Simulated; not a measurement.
## One elementary step

Start structure (CH6AlFSe, closed shell), relaxed at PBE0-D4/def2-TZVP:

Al1  (0.225, 0.342, 0.758)
H2  (-0.675, 1.593, 1.152)
C3  (1.468, 0.370, -0.745)
F4  (0.537, -0.725, 2.010)
H5  (-2.537, -0.261, -0.855)
Se6  (-1.718, -1.293, -0.205)
H7  (1.014, 0.808, -1.640)
H8  (1.829, -0.629, -1.005)
H9  (2.348, 0.978, -0.509)
H10  (-2.491, -1.182, 1.039)
(Å)

The step: CH₄AlF ([CH3][AlH][F]) + H₂Se → CH₄AlFSe ([CH3][Al]([F])[SeH]) + H₂; bonds formed: H2–H5; dative contacts that become bonds: Al1–Se6; bonds broken: Al1–H2, H5–Se6. Program: an electronic-structure code. Basis: def2-TZVPP and def2-QZVPP. Cores are frozen in the correlated methods. Filled d shells of the heavier atoms are correlated. The def2 sets are not built for correlating such inner shells, so the correlated values are less sure here. Extrapolation: Hartree–Fock as exp(−7.88 √X), correlation as X^−2.97. Energies below are by CCSD(T) at an estimated basis limit (MP2 extrapolated from triple and quadruple zeta, plus CCSD(T) − MP2 in triple zeta).

**Question.** What are the electronic barrier and the energy of the step, from the start structure to the end structure? (Judge from chemistry; the value comes from the calculation.)

**Answer.** Computed: Barrier 13.52 kcal/mol; step energy -15.59 kcal/mol (downhill); reverse barrier, their difference, 29.11 kcal/mol. Barrier and step energy count from the start structure, the reverse barrier from the end structure.

The saddle point: One imaginary mode of 796i cm⁻¹.
```json
{"pair": "Al1–Se6", "start (Å)": "2.72", "saddle (Å)": "2.58", "end (Å)": "2.32"}
{"pair": "H2–H5", "start (Å)": "3.31", "saddle (Å)": "1.25", "end (Å)": "0.75"}
{"pair": "Al1–H2", "start (Å)": "1.59", "saddle (Å)": "1.68", "end (Å)": "2.46"}
{"pair": "H5–Se6", "start (Å)": "1.47", "saddle (Å)": "1.67", "end (Å)": "3.28"}
```

Zero-point energy (harmonic, PBE0-D4): ZPE is 38.22 kcal/mol at the start and 37.30 kcal/mol at the saddle, so the barrier goes from 13.52 to 12.60 kcal/mol.

T1 diagnostic: at most 0.011.

Exchanges of this kind with a chalcogen hydride build sulfide and selenide films.

Labels in which every atom is bracketed show which atoms are joined, not bond orders.

For scale, one of the runs: CCSD(T)/def2-TZVPP, 236 basis functions, launched by `dft run in.yaml --threads 8 --pin off --events-out ev --progress --plain --max-ram 19148MiB`. Hardware: 8 CPU threads of an Intel Xeon 6975P-C, shared host. Wall time 24 s; peak host memory 4.7 GiB.
